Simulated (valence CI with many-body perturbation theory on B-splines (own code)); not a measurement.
Ds⁷¹⁺: what each term of the Hamiltonian does

Calculated by configuration interaction combined with many-body perturbation theory (CI+MBPT): three valence electrons over a frozen Dirac-Fock core [Kr], a basis of 9 s, 9 p, 10 d, 8 f, 5 g, 3 h, 1 i functions for each j, with the one-electron correlation potential Σ1, the two-electron term Σ2, the three-electron term Σ3, Breit, model QED; selected CI, second order for the rest (own B-spline code, finite nucleus).

The last digits are not significant, and no measured levels were compared; by estimate large intervals hold to a few tenths of a per cent, small ones and those within an open d or f shell to about a per cent. The list stops below the first excitations out of the core. Only levels of the ground parity were solved; by the run's estimate the other parity begins above the list, which can be wrong where configurations are misplaced.

Each rung adds one term. CI alone is the Dirac-Coulomb CI over the frozen core; QED comes last and gives the full result, which names the levels. Energies are above (4d3/2^3) J=3/2 on the same rung, in eV.

Levels are named by their leading jj configuration (3d3/2^4 stands for four electrons in 3d with j = 3/2), which in mixed levels can hold well under half, so a name can repeat and another be missing. Letters in brackets count levels of one name in rising energy.

| Level | CI alone | Σ1 | Σ2 | Σ3 | Breit | QED | Full |
| --- | --- | --- | --- | --- | --- | --- | --- |
| (4d3/2^2 4d5/2) J=5/2 [a] | 141.73 | +0.296 | +0.217 | +0.004 | -2.208 | +0.303 | 140.34 |
| (4d3/2^2 4d5/2) J=3/2 | 145.22 | +0.296 | +0.138 | +0.057 | -2.081 | +0.302 | 143.93 |
| (4d3/2^2 4d5/2) J=9/2 | 149.63 | +0.298 | -0.172 | +0.002 | -2.830 | +0.302 | 147.23 |
| (4d3/2^2 4d5/2) J=7/2 | 149.94 | +0.298 | -0.075 | -0.033 | -2.615 | +0.303 | 147.82 |
| (4d3/2^2 4d5/2) J=1/2 | 149.26 | +0.296 | +0.084 | +0.056 | -2.162 | +0.302 | 147.84 |
| (4d3/2^2 4d5/2) J=5/2 [b] | 166.45 | +0.298 | -0.198 | -0.059 | -2.116 | +0.304 | 164.68 |

The middle columns are the shifts that each term adds.

**Question.** How does the ionisation energy move along the ladder, and which term matters most?

**Answer.** CI alone 5399.5, + Σ1 5402.8, + Σ2 5405.1, + Σ3 5405.0, + Breit 5398.8, + QED 5399.1 eV. The largest step is Breit, -6.2 eV. NIST lists 5400 ± 60 eV (theoretical).

The calculation behind this took 55 s on one thread of Arm Neoverse V1. The host was shared with other jobs, which can slow a run.
